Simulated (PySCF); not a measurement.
Na2, charge +1, doublet, at a GFN2-xTB geometry (such geometries of metal compounds can be far from the true shape) (a state made from the parent by changing its charge; the spin is typed, not shown lowest); SCAN/cc-pVTZ (PySCF).

Starting point, a job that works:

Input for PySCF:
```python
from pyscf import gto, scf, dft

mol = gto.Mole()
mol.atom = '''
    Na   -0.000000   -0.000000   -1.650642
    Na    0.000000    0.000000    1.650642
'''
mol.basis = 'cc-pvtz'
mol.charge = 1
mol.spin = 1
mol.verbose = 4
mol.build()

mf = dft.UKS(mol)
mf.xc = 'scan'
mf.kernel()
mf.analyze()
```

It converges to -324.39086 Eh.

Edit:
```diff
 mf = dft.UKS(mol)
-mf.xc = 'scan'
+mf.xc_code = 'scan'
 mf.kernel()
```

Question: Predict the outcome of the edited job.

Answer: The functional was set on a name that is no attribute, so the default LDA ran. The run ends without an error, but with the wrong result: -322.71523 Eh against -324.39086 Eh for the correct input (1051.5 kcal/mol). Signs: functional in use LDA,VWN in place of scan.

Edit:
```diff
 mf = dft.UKS(mol)
-mf.xc = 'scan'
+mf.xc = 'sacn'
 mf.kernel()
```

Question: What does the program do after this edit?

Answer: The functional is misspelt as sacn. The program stops before any SCF cycle: `KeyError: "LibXCFunctional: name 'SACN' not found."`.

Edit:
```diff
 mf.xc = 'scan'
+mf.grids.level = 0
 mf.kernel()
```

Question: What happens when this is run?

Answer: grids.level = 0 is too coarse. The run ends without an error, but with the wrong result: -324.43888 Eh against -324.39086 Eh for the correct input (-30.13 kcal/mol).

Edit:
```diff
 mol.atom = '''
-    Na   -0.000000   -0.000000   -1.650642
-    Na    0.000000    0.000000    1.650642
+Na   -0.00000000   -0.00000000   -1.65064203
+Na    0.00000000    0.00000000    1.65064203
+Na    0.00000000    0.00000000    1.65064203
 '''
```

Question: What does the program do after this edit?

Answer: The line of atom 2 was pasted twice. The program stops before any SCF cycle: `RuntimeError: Electron number 32 and spin 1 are not consistent`.
